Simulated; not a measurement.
Calculated with an electronic-structure code (gas phase, PBE0-D4/def2-TZVP geometries, no zero-point term in ΔE). CCSD(T)/CBS is the MP2 limit (def2-TZVPP, def2-QZVPP) plus CCSD(T) − MP2 in def2-TZVPP, frozen cores. This one scheme is used for every species. Functionals use def2-TZVPP. B3LYP here is the variant with VWN-RPA as its local correlation; programs differ in this. HSE06 is defined as in plane-wave codes. Elements past krypton have def2 core potentials. For I outer-core shells are correlated without core-valence functions, which leaves a few kJ/mol of doubt a bond. One conformer a species, not always the lowest.

`ClB(Cl)I` + `N=C=O` → `O=C=NB(Cl)Cl` + HI  (ligand exchange at a B–I bond)

| level | ΔE (kJ/mol) | difference from CCSD(T)/CBS |
| --- | --- | --- |
| LDA (SPW92) | -49.0 | -8.3 |
| revPBE-D4 | -41.6 | -0.9 |
| BLYP-D4 | -49.5 | -8.8 |
| r2SCAN-D4 | -47.0 | -6.3 |
| B97M-V | -54.9 | -14.2 |
| PBE0-D4 | -45.5 | -4.8 |
| B3LYP-D4 | -52.6 | -11.9 |
| r2SCANh-D4 | -47.9 | -7.2 |
| r2SCAN0-D4 | -49.3 | -8.6 |
| HSE06-D4 | -45.2 | -4.5 |
| BHLYP-D4 | -55.9 | -15.2 |
| CAM-B3LYP-D4 | -58.7 | -18.0 |
| ωB97X-V | -49.5 | -8.8 |
| ωB97M-V | -49.9 | -9.2 |
| PBE-QIDH | -45.3 | -4.6 |
| PBE | -42.3 | -1.6 |
| BLYP | -52.1 | -11.4 |
| r2SCAN | -46.7 | -6.0 |
| PBE0 | -46.5 | -5.8 |
| B3LYP | -55.3 | -14.6 |
| r2SCANh | -47.7 | -7.0 |
| r2SCAN0 | -49.1 | -8.4 |
| HSE06 | -46.3 | -5.6 |
| CAM-B3LYP | -59.9 | -19.2 |
| LC-ωPBE | -50.8 | -10.1 |
| RPA@PBE/def2-TZVPP | -44.9 | -4.2 |
| HF/def2-SVP | -82.5 | -41.8 |
| MP2/def2-SVP | -61.3 | -20.6 |
| CCSD/def2-SVP | -66.5 | -25.8 |
| CCSD(T)/def2-SVP | -63.7 | -23.0 |
| HF/def2-TZVPP | -67.7 | -27.0 |
| MP2/def2-TZVPP | -40.4 | 0.3 |
| SCS-MP2/def2-TZVPP | -45.4 | -4.7 |
| CCSD/def2-TZVPP | -51.4 | -10.7 |
| HF/def2-QZVPP | -67.6 | -26.9 |
| MP2/def2-QZVPP | -36.4 | 4.3 |
| SCS-MP2/def2-QZVPP | -42.0 | -1.3 |
| HF/CBS(def2) | -67.6 | -26.9 |
| MP2/CBS(def2) | -33.6 | 7.1 |
| CCSD/CBS(def2) | -44.6 | -3.9 |
| CCSD(T)/CBS | -40.7 | 0 |

Largest T1 diagnostic among the species: 0.018.

At CCSD(T), def2-SVP lies −23.0 kJ/mol from the extrapolated value and def2-TZVPP −6.8 kJ/mol. In def2-TZVPP, CCSD(T) changes the Hartree–Fock value by +20.2 kJ/mol (the triples alone add +3.9 kJ/mol) and MP2 changes it by +27.3 kJ/mol.

CCSD(T)/CBS has its own doubt, a few kJ/mol and more with outer-core shells, so smaller differences from it don't rank the levels.

Wall-clock times of runs on species here (2 to 6 atoms): BLYP-D4/def2-TZVPP single point (4 runs), 0.3 to 1.9 s each; CCSD(T)/def2-SVP single point (4 runs), 0.35 to 5.5 s each; B3LYP-D4/def2-TZVPP single point (4 runs), 0.4 to 9.5 s each; wB97X-V/def2-TZVPP single point (4 runs), 0.9 to 7.5 s each; PBE0-D4/def2-TZVP relaxation (4 runs), 2 to 45 s each; PBE0-D4/def2-TZVP vibrational analysis (4 runs), 3.6 s to 3.8 min each. They ran on 2 to 4 threads of Arm Neoverse V2 (where recorded). Some hosts were shared, and the program was a development build.
